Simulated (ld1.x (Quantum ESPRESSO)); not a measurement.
LDA (PZ) PAW dataset for tantalum (Ta), scalar-relativistic all-electron reference.

ld1.x (Quantum ESPRESSO) 7.5 was run on this input:

```
&input
   title='Ta', zed=73., rel=1, dft='PZ', iswitch=3,
   config='[Xe] 4f14 5d3 6s2 6p0',
   nld=3, rlderiv=2.95, eminld=-7.0, emaxld=5.0, deld=0.02
 /
 &inputp
   pseudotype=3, lpaw=.true., tm=.true., lloc=-1, rcloc=2.00,
   nlcc=.true., new_core_ps=.true.,
   which_augfun='GAUSS', rmatch_augfun=1.45,
   file_pseudopw='Ta.UPF', file_wfcaegen='ae.wfc', file_wfcncgen='nc.wfc', file_beta='beta', file_chi='chi', file_wfcusgen='us.wfc'
 /
6
5S  1  0   2.00   0.00  1.40  1.55  0.0
6S  2  0   2.00   0.00  1.40  1.55  0.0
5P  2  1   6.00   0.00  2.10  2.55  0.0
6P  3  1   0.00   0.00  2.10  2.55  0.0
5D  3  2   3.00   0.00  2.10  2.70  0.0
5D  3  2   0.00   1.30  2.10  2.70  0.0
 &test
   configts(1)='5s2 5p6 5d3 6s2 6p0'
 /
```

Command:

```bash
ld1.x < Ta.in > Ta.out
```

Output (shortened: banner, matrices, multipoles, cross overlaps and the repeated all-electron block are left out):

```
Program LD1 v.7.5
     --------------------------- All-electron run ----------------------------

     Ta
     scalar relativistic calculation

     atomic number is 73.00
     dft =PZ   lsd =0 sic =0 latt =0  beta=0.20 tr2=1.0E-14
     Exchange-correlation= PZ
                           (   1   1   0   0   0   0   0)
     mesh =1273 r(mesh) = 100.43799 a.u. xmin = -7.00 dx = 0.01250
     1 Ry =  13.60569312 eV, c = 137.03599908

     n l     nl                  e(Ry)          e(Ha)          e(eV)
     1 0     1S 1( 2.00)     -4947.5413     -2473.7707    -67314.7290
     2 0     2S 1( 2.00)      -850.1251      -425.0626    -11566.5414
     2 1     2P 1( 6.00)      -745.2664      -372.6332    -10139.8659
     3 0     3S 1( 2.00)      -194.7102       -97.3551     -2649.1678
     3 1     3P 1( 6.00)      -163.5280       -81.7640     -2224.9112
     4 0     4S 1( 2.00)       -39.6484       -19.8242      -539.4444
     4 1     4P 1( 6.00)       -29.4150       -14.7075      -400.2117
     3 2     3D 1(10.00)      -127.0844       -63.5422     -1729.0709
     5 0     5S 1( 2.00)        -5.3793        -2.6896       -73.1890
     5 1     5P 1( 6.00)        -2.9075        -1.4537       -39.5579
     4 2     4D 1(10.00)       -16.3170        -8.1585      -222.0035
     4 3     4F 1(14.00)        -1.8323        -0.9162       -24.9300
     5 2     5D 1( 3.00)        -0.2782        -0.1391        -3.7851
     6 0     6S 1( 2.00)        -0.4131        -0.2065        -5.6204
     6 1     6P 1( 0.00)        -0.1089        -0.0545        -1.4821

     final scf error:  9.2E-15 reached in  30 iterations

     Etot =  -31190.698092 Ry,  -15595.349046 Ha, -424371.066530 eV

     Ekin =   34267.250156 Ry,   17133.625078 Ha,  466229.689786 eV
     Encl =  -77054.293782 Ry,  -38527.146891 Ha,-1048377.075013 eV
     Eh   =   12208.123594 Ry,    6104.061797 Ha,  166099.983224 eV
     Exc  =    -611.778059 Ry,    -305.889029 Ha,   -8323.664526 eV

     normalization and overlap integrals

     s(1S/1S) =  1.000000  <r> =   0.0187  <r2> =    0.0005  r(max) =   0.0116
     s(2S/2S) =  1.000000  <r> =   0.0790  <r2> =    0.0074  r(max) =   0.0670
     s(2P/2P) =  1.000000  <r> =   0.0706  <r2> =    0.0061  r(max) =   0.0549
     s(3S/3S) =  1.000000  <r> =   0.2050  <r2> =    0.0480  r(max) =   0.1891
     s(3P/3P) =  1.000000  <r> =   0.2050  <r2> =    0.0487  r(max) =   0.1868
     s(4S/4S) =  1.000000  <r> =   0.4590  <r2> =    0.2379  r(max) =   0.4315
     s(4P/4P) =  1.000000  <r> =   0.4880  <r2> =    0.2710  r(max) =   0.4480
     s(3D/3D) =  1.000000  <r> =   0.1857  <r2> =    0.0404  r(max) =   0.1510
     s(5S/5S) =  1.000000  <r> =   1.0994  <r2> =    1.3600  r(max) =   0.9847
     s(5P/5P) =  1.000000  <r> =   1.2943  <r2> =    1.9046  r(max) =   1.1298
     s(4D/4D) =  1.000000  <r> =   0.5233  <r2> =    0.3177  r(max) =   0.4593
     s(4F/4F) =  1.000000  <r> =   0.6394  <r2> =    0.5210  r(max) =   0.4424
     s(5D/5D) =  1.000000  <r> =   2.2477  <r2> =    6.2458  r(max) =   1.5833
     s(6S/6S) =  1.000000  <r> =   3.2782  <r2> =   12.2671  r(max) =   2.7443
     s(6P/6P) =  1.000000  <r> =   4.8420  <r2> =   27.3461  r(max) =   3.8944

     ------------------------ End of All-electron run ------------------------

     --------------------- Generating PAW atomic setup --------------------

      Generating local potential from pseudized AE potential:
      Matching radius rcloc =   2.0000

      Local pseudo, rcloc= 1.983 Estimated cut-off energy=     6.36 Ry

      Computing core charge for nlcc:

       r > 0.88 : true rho core
      Core charge pseudized with two Bessel functions
      Integrated core pseudo-charge :  27.81
      Wfc-us  5S rcutus= 1.544  Estimated cut-off energy=    22.31 Ry
      Wfc-us  6S rcutus= 1.544  Estimated cut-off energy=    42.48 Ry
      Wfc-us  5P rcutus= 2.546  Estimated cut-off energy=    13.69 Ry
      Wfc-us  6P rcutus= 2.546  Estimated cut-off energy=    25.68 Ry
      Wfc-us  5D rcutus= 2.677  Estimated cut-off energy=    16.17 Ry
      Wfc-us  5D rcutus= 2.677  Estimated cut-off energy=    29.44 Ry

     Required augmentation: GAUSS   radius:    1.450000
     Message from routine us2paw:
     GAUSS augmentation functions are ususally harder than BESSEL; use BESSEL instead unless you have discontinuity in local potential

     Estimated PAW energy = -707.988383 Ryd

     ------------------- End of pseudopotential generation -------------------

     Computing logarithmic derivative in   2.93971
     Computing logarithmic derivative in   2.93971
     Computing the partial wave expansion
     R is outside the sphere for l=    0 j= 0.00
     R is outside the sphere for l=    0 j= 0.00
     R is outside the sphere for l=    1 j= 0.00
     R is outside the sphere for l=    1 j= 0.00
     R is outside the sphere for l=    2 j= 0.00
     R is outside the sphere for l=    2 j= 0.00

     ---------------------- Testing the pseudopotential ----------------------

     Ta
     scalar relativistic calculation

     atomic number is 73.00   valence charge is 13.00
     dft = SLA  PZ   NOGX NOGC   lsd =0 sic =0 latt =0  beta=0.20 tr2=1.0E-14
     mesh =1273 r(mesh) = 100.43799 xmin = -7.00 dx = 0.01250

     n l     nl             e AE (Ry)        e PS (Ry)    De AE-PS (Ry)
     1 0     5S   1( 2.00)       -5.37930       -5.37711       -0.00218
     2 1     5P   1( 6.00)       -2.90745       -2.90625       -0.00120
     3 2     5D   1( 3.00)       -0.27820       -0.27786       -0.00033
     2 0     6S   1( 2.00)       -0.41309       -0.41294       -0.00015
     3 1     6P   1( 0.00)       -0.10893       -0.10871       -0.00022

     eps = 3.1E-15  iter = 19

     Etot =  -31190.698092 Ry,  -15595.349046 Ha, -424371.066530 eV
     Etotps =  -707.988379 Ry,    -353.994189 Ha,   -9632.672614 eV

     Ekin =     228.239545 Ry,     114.119773 Ha,    3105.357213 eV
     Encl =    -414.734653 Ry,    -207.367327 Ha,   -5642.752423 eV
     Ehrt =      90.296517 Ry,      45.148259 Ha,    1228.546703 eV
     Ecxc =    -611.789788 Ry,    -305.894894 Ha,   -8323.824107 eV
     (Ecc =     -96.546448 Ry,     -48.273224 Ha,   -1313.581347 eV)

     ---------------------- End of pseudopotential test ----------------------
```

The ghost test of this file was not conclusive. Its overlap operator is not positive definite in a basis up to 400 Ry (lowest eigenvalue s -15.43, p -1.73, d -16.24), so the file is unfit for use: the generalised eigenproblem breaks down once the basis is large enough, and its test numbers describe a broken file.

Generation and configuration tests took about 3.3 s on one core of a shared server CPU.

Transferability test of the new file with ld1.x, input:

```
&input
   title='Ta', zed=73., rel=1, dft='PZ', iswitch=2,
   config='[Xe] 4f14 5d3 6s2 6p0'
 /
 &test
   file_pseudo='Ta.UPF', nconf=10,
   configts(1)='5s2 5p6 5d3 6s2 6p0',
   configts(2)='5s2 5p6 5d3 6s1 6p0',
   configts(3)='5s2 5p6 5d3 6s0 6p0',
   configts(4)='5s2 5p6 5d2 6s0 6p0',
   configts(5)='5s1 5p6 5d3 6s2 6p0',
   configts(6)='5s2 5p6 5d4 6s0 6p0',
   configts(7)='5s2 5p6 5d1 6s0 6p0',
   configts(8)='5s2 5p6 5d4 6s1 6p0',
   configts(9)='5s2 5p6 5d3 6s2 6p0', lsdts(9)=1,
   configts(10)='5s2 5p6 5d3 6s1 6p0', lsdts(10)=1
 /
```

```bash
ld1.x < Ta.test.in > Ta.test.out
```

Pseudopotential blocks of its output, shortened (energy terms left out; the distinct warnings before each block abridged to one line each):

```
     ---------------------- Testing the pseudopotential ----------------------

     n l     nl             e AE (Ry)        e PS (Ry)    De AE-PS (Ry)
     1 0     5S   1( 2.00)       -5.37930       -5.37711       -0.00218
     2 1     5P   1( 6.00)       -2.90745       -2.90625       -0.00120
     3 2     5D   1( 3.00)       -0.27820       -0.27786       -0.00033
     2 0     6S   1( 2.00)       -0.41309       -0.41294       -0.00015
     3 1     6P   1( 0.00)       -0.10893       -0.10871       -0.00022

     eps = 4.1E-15  iter = 19

     Etot =  -31190.698092 Ry,  -15595.349046 Ha, -424371.066530 eV
     Etotps =  -707.988377 Ry,    -353.994189 Ha,   -9632.672597 eV

     ---------------------- End of pseudopotential test ----------------------

          Warning: n=2, l=1 expected 0 nodes, found 1
     ---------------------- Testing the pseudopotential ----------------------

     n l     nl             e AE (Ry)        e PS (Ry)    De AE-PS (Ry)
     1 0     5S   1( 2.00)       -5.91534       -5.88053       -0.03481  !
     2 1     5P   1( 6.00)       -3.44395       -3.42914       -0.01481  !
     3 2     5D   1( 3.00)       -0.79084       -0.78801       -0.00283
     2 0     6S   1( 1.00)       -0.87565       -0.87246       -0.00320
     3 1     6P   1( 0.00)       -0.49896       -0.49144       -0.00752  !

     eps = 5.2E-15  iter = 28

     Etot =  -31190.058534 Ry,  -15595.029267 Ha, -424362.364899 eV
     Etotps =  -707.350409 Ry,    -353.675204 Ha,   -9623.992589 eV
     dEtot_ae =       0.639558 Ry
     dEtot_ps =       0.637969 Ry,   Delta E=       0.001589 Ry

     ---------------------- End of pseudopotential test ----------------------

          ---------------------- Testing the pseudopotential ----------------------

     n l     nl             e AE (Ry)        e PS (Ry)    De AE-PS (Ry)
     1 0     5S   1( 2.00)       -6.53253       -6.48121       -0.05132  !
     2 1     5P   1( 6.00)       -4.05937       -4.03756       -0.02181  !
     3 2     5D   1( 3.00)       -1.36942       -1.36500       -0.00442
     2 0     6S   1( 0.00)       -1.37982       -1.37250       -0.00732  !
     3 1     6P   1( 0.00)       -0.93318       -0.92605       -0.00713  !

     eps = 7.4E-15  iter = 32

     Etot =  -31188.933361 Ry,  -15594.466681 Ha, -424347.056147 eV
     Etotps =  -706.229824 Ry,    -353.114912 Ha,   -9608.746264 eV
     dEtot_ae =       1.764731 Ry
     dEtot_ps =       1.758553 Ry,   Delta E=       0.006177 Ry

     ---------------------- End of pseudopotential test ----------------------
```

The test run then stopped with an error in new_paw_hamiltonian: “negative rho”.
